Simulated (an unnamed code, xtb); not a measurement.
Molecule: MgCl, charge 0, multiplicity 2. SMILES: [Mg][Cl]

Atoms: Mg1, Cl2. Bonds: Mg1-Cl2.

Optimised bond lengths (Å) and angles (degrees) at several levels: GFN-FF with xtb; GFN1-xTB with xtb; HF/def2-TZVP with the unnamed code; B3LYP-D3(BJ)/def2-TZVP with the unnamed code; PBE0/def2-TZVP with the unnamed code; wB97X-V/def2-TZVP with the unnamed code; MP2/def2-TZVP with the unnamed code.

```csv
coordinate,GFN-FF,GFN1-xTB,HF/def2-TZVP,B3LYP-D3(BJ)/def2-TZVP,PBE0/def2-TZVP,wB97X-V/def2-TZVP,MP2/def2-TZVP
Mg1-Cl2,2.310,2.264,2.216,2.221,2.211,2.209,2.220
```
